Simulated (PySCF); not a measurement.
Eu(III) with different ligands

Computed with PySCF 2.14.0, r2SCAN, def2-SVP on the ligands, density fitting, scalar-relativistic core potentials, no spin-orbit coupling, vacuum. The metal has lcecp-1-SVP with ECP52. Each complex is relaxed within the symmetry of a template of the same shape. Distances are means of the shortest metal–ligand contacts, charges and spins Mulliken's; removal energies are rigid, with the ligand's formal charge and no counterpoise, so too large; for an anion taken off a cation in vacuum most of it is the attraction of opposite charges, and multiply charged cations can part far more cheaply with an electron moved from ligand to metal. lcecp potentials hold a fixed number of 4f electrons in the core, out of states, spins and gaps. Ligands: Cp cyclopentadienyl, NC cyanide bound by N.

```json
{"complex": "Eu(HCS2)3", "point group": "D3", "M–first ligand (Å)": "2.833", "charge on M (e)": "1.16", "removal of one first-named ligand (eV)": "7.88", "unstable modes (below −25 cm⁻¹)": "not given"}
{"complex": "Eu(OCH3)3", "point group": "C3h", "M–first ligand (Å)": "2.102", "charge on M (e)": "1.21", "removal of one first-named ligand (eV)": "9.77", "unstable modes (below −25 cm⁻¹)": "not given"}
{"complex": "Eu(NC)3", "point group": "D3h", "M–first ligand (Å)": "2.245", "charge on M (e)": "1.40", "removal of one first-named ligand (eV)": "8.81", "unstable modes (below −25 cm⁻¹)": "not given"}
```

Question: What does the calculation give for Eu(Cp)3?

Answer: point group: C3h, M–first ligand (Å): 2.740, charge on M (e): 0.72, removal of one first-named ligand (eV): 7.83, unstable modes (below −25 cm⁻¹): not given.
```xyz
31

Eu    0.0000    0.0000    0.0000
C     2.4984   -1.2166    0.0000
C     2.4695   -0.3845   -1.1470
C     2.4622    0.9711   -0.7077
C     2.4622    0.9711    0.7077
C     2.4695   -0.3845    1.1470
H     2.5252   -2.3063    0.0000
H     2.5069   -0.7224   -2.1856
H     2.4748    1.8521   -1.3518
H     2.4748    1.8521    1.3518
H     2.5069   -0.7224    2.1856
C    -0.1956    2.7720    0.0000
C    -0.9018    2.3308   -1.1470
C    -2.0721    1.6468   -0.7077
C    -2.0721    1.6468    0.7077
C    -0.9018    2.3308    1.1470
H     0.7347    3.3401    0.0000
H    -0.6279    2.5322   -2.1856
H    -2.8413    1.2172   -1.3518
H    -2.8413    1.2172    1.3518
H    -0.6279    2.5322    2.1856
C    -2.3028   -1.5553    0.0000
C    -1.5677   -1.9464   -1.1470
C    -0.3901   -2.6179   -0.7077
C    -0.3901   -2.6179    0.7077
C    -1.5677   -1.9464    1.1470
H    -3.2599   -1.0337    0.0000
H    -1.8790   -1.8098   -2.1856
H     0.3666   -3.0693   -1.3518
H     0.3666   -3.0693    1.3518
H    -1.8790   -1.8098    2.1856
```

One start shape was tried for each, so a minimum needn't be the lowest isomer.

Timing: 12 timed runs behind this (inputs of 7 to 31 atoms) needed 2.6 s to 5.5 min of wall time each (median 40 s), on 2 to 8 threads of Arm Neoverse V1 or Arm Neoverse V2. The hosts were shared with other jobs, which can slow a run.
